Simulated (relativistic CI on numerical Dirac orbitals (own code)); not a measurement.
**Electric-dipole lines of Es³⁷⁺**

These numbers are calculated, not measured: Dirac-Coulomb-Breit CI, KLI orbitals optimised for each configuration, QED by a radiative potential, unscaled Slater integrals (own radial code, finite nucleus).

Configurations in the expansion (outside the closed core [Kr] 4d10): 4f14.5s2, 4f14.5s.5p, 4f14.5s.5d, 4f14.5s.5f, 4f14.5p.5d, 4f13.5s2.5p, 4f14.5s.5g, 4f13.5s2.5d, 4f14.5p2, 4f13.5p3, 4f13.5p2.5d, 4f14.5d2, 4f13.5p.5d2, 4f13.5d3, 4f14.5f2, 4f13.5p.5f2, 4f13.5d.5f2. Double excitations out of closed p, d and f shells are left out; levels of such configurations are missing from the list, as are those of other unlisted configurations, and high levels can miss mixing partners.

```csv
λ vac (Å),Lower,Upper,A (s⁻¹),E lower (eV),E upper (eV)
48.431,4f13.5s2.5p 3D_3 [9],4f13.5s2.5d 3G°_4 [46],7.17e+11,307.330,563.332
48.539,4f13.5s2.5p 3G_4 [10],4f13.5s2.5d 3G°_4 [46],1.01e+12,307.898,563.332
48.604,4f13.5s2.5p 3D_3 [9],4f13.5s2.5d 3F°_3 [44],1.31e+12,307.330,562.420
48.950,4f14.5s.5p 3P°_0 [2],4f14.5s.5d 3D_1 [13],1.12e+12,73.967,327.255
48.993,4f13.5s2.5p 3G_3 [11],4f13.5s2.5d 3H°_4 [47],1.70e+12,325.267,578.330
49.049,4f13.5s2.5p 3G_4 [10],4f13.5s2.5d 3H°_5 [42],1.71e+12,307.898,560.675
49.056,4f14.5p2 1D_2 [8],4f14.5p.5d 3F°_3 [38],1.13e+12,283.500,536.241
49.205,4f13.5p3 3G_5 [58],4f13.5p2.5d 3H°_6 [153],2.34e+12,599.605,851.582
49.276,4f13.5s2.5p 3D_3 [9],4f13.5s2.5d 3P°_2 [41],1.69e+12,307.330,558.942
49.491,4f14.5s.5p 3P°_1 [3],4f14.5s.5d 3D_2 [14],1.74e+12,79.991,330.513
49.571,4f14.5p2 3P_0 [4],4f14.5p.5d 3D°_1 [20],2.21e+12,167.936,418.049
58.945,4f14.5s.5p 3P°_2 [5],4f14.5p2 3P_2 [17],8.33e+11,193.981,404.319
60.145,4f14.5s2 1S_0 [1],4f14.5s.5p 1P°_1 [6],1.25e+12,0.000,206.141
60.266,4f14.5s.5d 3D_2 [14],4f14.5p.5d 3F°_3 [38],1.38e+12,330.513,536.241
60.923,4f14.5s.5p 3P°_1 [3],4f14.5p2 1D_2 [8],5.57e+11,79.991,283.500
62.562,4f14.5s.5p 1P°_1 [6],4f14.5p2 3P_2 [17],1.08e+12,206.141,404.319
62.686,4f14.5s.5d 3D_3 [15],4f14.5p.5d 3F°_4 [39],1.12e+12,349.134,546.921
68.933,4f14.5s.5d 3D_1 [13],4f14.5s.5f 3F°_2 [32],7.79e+11,327.255,507.118
76.160,4f14.5s.5d 3D_3 [15],4f14.5s.5f 3F°_4 [33],5.79e+11,349.134,511.928
77.717,4f14.5s.5d 1D_2 [16],4f14.5s.5f 1F°_3 [34],5.62e+11,354.753,514.287
78.761,4f14.5p2 3P_2 [17],4f14.5p.5d 3D°_3 [43],1.10e+12,404.319,561.737
79.911,4f14.5s.5p 3P°_2 [5],4f14.5s.5d 3D_3 [15],5.51e+11,193.981,349.134
80.115,4f13.5s2.5p 3G_5 [21],4f13.5s2.5d 3H°_6 [51],5.62e+11,427.154,581.912
80.117,4f13.5s2.5p 3G_4 [28],4f13.5s2.5d 3H°_5 [61],5.61e+11,445.900,600.654
80.131,4f13.5s2.5p 3F_4 [24],4f13.5s2.5d 3G°_5 [55],3.96e+11,430.728,585.455
81.598,4f14.5p2 3P_1 [7],4f14.5p.5d 3P°_2 [25],4.64e+11,282.241,434.187
82.174,4f14.5p2 1D_2 [8],4f14.5p.5d 3F°_3 [26],3.82e+11,283.500,434.380
83.428,4f14.5s.5p 1P°_1 [6],4f14.5s.5d 1D_2 [16],3.92e+11,206.141,354.753
84.490,4f14.5s.5f 3F°_4 [33],4f14.5s.5g 3G_5 [73],5.30e+11,511.928,658.672
87.341,4f14.5p.5d 3D°_3 [43],4f14.5d2 3F_4 [81],6.52e+11,561.737,703.692
```

Terms are leading LS components. Brackets give the number of a level in order of energy, since labels repeat. The list gives strong lines, with weight on those to low levels, without lines whose two gauges differ by over a factor of 2.5, among the lowest 200 of 3180 levels, so that lines to higher ones, which can be the strongest, are missing. Levels whose partners in the same complex of configurations lie outside the list can be far off, and so can their lines. Rates are taken at the computed energies, electric ones in the length gauge.

At this charge energies of transitions that change n are usually good to better than 1 %, and those within a shell (Δn = 0) to a few per cent.

LS names give the leading component of a level, which can be under half, so a name can repeat, a term be missing and a line seem to break the LS rules.

Run time: the calculation behind this took 4.7 s of wall time on one thread of Arm Neoverse N1. The host was shared with other jobs.
